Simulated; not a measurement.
Results of a calculation; reference values are marked as such.
Species: Ba. Configuration: [Xe] 6s2.

Level of theory: scalar-relativistic Kohn-Sham, B86b exchange with PBE correlation, spin-unpolarised, spherical densities, finite nucleus; Fermi nuclear charge, rms radius 4.8378 fm (a radial shooting solver on a logarithmic mesh with Libxc functionals).

Energy parts (hartree):
| part | energy |
|---|---|
| total | -8136.0582 |
| kinetic | 8588.3270 |
| electron-nucleus | -19685.1228 |
| Hartree | 3159.0300 |
| exchange-correlation | -198.2924 |

Orbitals (lengths in bohr, moments of r in powers of bohr):
| orbital | occ. | eigenvalue (hartree) | <1/r> | <r> | <r^4> | <r^2> |
|---|---|---|---|---|---|---|
| 1s | 2 | -1369.301 | 60.70 | 0.02558 | 2.074e-06 | 0.0008884 |
| 2s | 2 | -216.4344 | 13.96 | 0.1097 | 0.0003466 | 0.01421 |
| 2p | 6 | -194.0857 | 13.28 | 0.09618 | 0.0002524 | 0.01129 |
| 3s | 2 | -45.68808 | 5.044 | 0.2919 | 0.01437 | 0.09738 |
| 3p | 6 | -38.52210 | 4.784 | 0.2899 | 0.01504 | 0.09744 |
| 3d | 10 | -28.11269 | 4.535 | 0.2666 | 0.01272 | 0.08388 |
| 4s | 2 | -8.96461 | 2.083 | 0.6739 | 0.3827 | 0.5123 |
| 4p | 6 | -6.65325 | 1.919 | 0.7155 | 0.5089 | 0.5821 |
| 4d | 10 | -3.29666 | 1.654 | 0.8003 | 0.9123 | 0.7442 |
| 5s | 2 | -1.23767 | 0.8039 | 1.639 | 13.51 | 3.019 |
| 5p | 6 | -0.68878 | 0.6782 | 1.920 | 27.40 | 4.189 |
| 6s | 2 | -0.11932 | 0.2616 | 4.780 | 1029 | 25.82 |

The highest occupied level is 6s at -3.247 eV. For comparison, the ionisation energy in NIST's Atomic Spectra Database is 5.212 eV (measured). In exact Kohn-Sham theory the highest level is minus the ionisation energy, but local and semilocal functionals leave it too shallow, through self-interaction and a potential that decays too fast; potentials with the right tail come closer.

Time and hardware: the run behind this took 0.13 s (wall time) on one thread of Intel Xeon Platinum 8375C. The host was shared, so the time is rough.
